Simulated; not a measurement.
The numbers below are computed, except where a source is named.
The californium ion Cf15+, configuration [Hg] 5f3. Code: a radial shooting solver on a logarithmic mesh with Libxc functionals. Model: scalar-relativistic Kohn-Sham, PBE, spin-unpolarised, spherical densities, point nucleus.

Normalised radial functions P(r) = r R(r), r in bohr:

```
   r/bohr * 5s (the largest magnitude, 1.61, reaches the edge; | marks zero)
0.0005131                             | *
0.0005878                             | *
0.0006788                             |  *
0.0007777                             |  *
0.0008982                             |  *
 0.001029                             |  *
 0.001188                             |   *
 0.001362                             |   *
 0.001572                             |   *
 0.001802                             |   *
 0.002081                             |    *
 0.002384                             |    *
 0.002753                             |    *
 0.003154                             |    *
 0.003642                             |    *
 0.004173                             |    *
 0.004819                             |    *
 0.005521                             |    *
 0.006377                             |    *
 0.007306                             |    *
 0.008437                             |   *
 0.009666                             |  *
  0.01107                             | *
  0.01279                             |*
  0.01465                            *|
  0.01692                           * |
  0.01939                         *   |
  0.02239                       *     |
  0.02565                      *      |
  0.02963                     *       |
  0.03394                     *       |
   0.0392                      *      |
  0.04491                        *    |
  0.05186                          *  |
  0.05942                             |*
  0.06862                             |    *
  0.07862                             |        *
   0.0908                             |          *
    0.104                             |          *
   0.1201                             |        *
   0.1376                             |   *
    0.159                          *  |
   0.1821                   *         |
   0.2086              *              |
    0.241             *               |
   0.2761                 *           |
   0.3188                         *   |
   0.3653                             |      *
   0.4218                             |                *
   0.4833                             |                       *
   0.5582                             |                          *
   0.6395                             |                        *
   0.7385                             |                   *
   0.8461                             |             *
   0.9771                             |       *
    1.119                             |   *
    1.293                             | *
    1.481                             |*
    1.711                             *
     1.96                             *
    2.263                             *
    2.593                             *
    2.995                             *
    3.431                             *
```

5s: eigenvalue -680.63 eV, 4 radial nodes at r = 0.0136, 0.0572, 0.149, 0.335 bohr, <r> = 0.584 bohr, 90 % of the charge inside 0.820 bohr.

Run time: the run behind this took 0.18 s (wall time) on one thread (processor not recorded).
